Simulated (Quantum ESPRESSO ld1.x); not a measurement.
Results of a calculation; reference values are marked as such.
Question: The mean radii <r> (bohr) of the occupied orbitals of an atom or ion are listed with their occupations. Level of theory: scalar-relativistic Kohn-Sham, revPBE, spin-unpolarised, spherical densities, point nucleus (ld1.x of Quantum ESPRESSO 7.5).

| orbital | occ. | <r> |
|---|---|---|
| 1s | 2 | 0.01236 |
| 2s | 2 | 0.05186 |
| 2p | 6 | 0.04932 |
| 3s | 2 | 0.1329 |
| 3p | 6 | 0.1381 |
| 3d | 10 | 0.1256 |
| 4s | 2 | 0.2683 |
| 4p | 6 | 0.2843 |
| 4d | 5 | 0.2828 |

Name the element and its charge.

Answer: Z = 98, californium, charge +57: Cf57+ in [Kr] 4d5. The 1s radius gives Z: for a bare nucleus <r> = (2 gamma + 1)/(2Z) with gamma = sqrt(1 - (Z/c)^2), 0.01223 bohr for Z = 98, and screening makes it slightly larger (0.01236 here). The occupations add up to 41, and the charge is Z minus that.

The run behind this took 0.83 s of wall time on one thread of Intel Xeon at 2.6 GHz. The host was shared, so the time is rough.
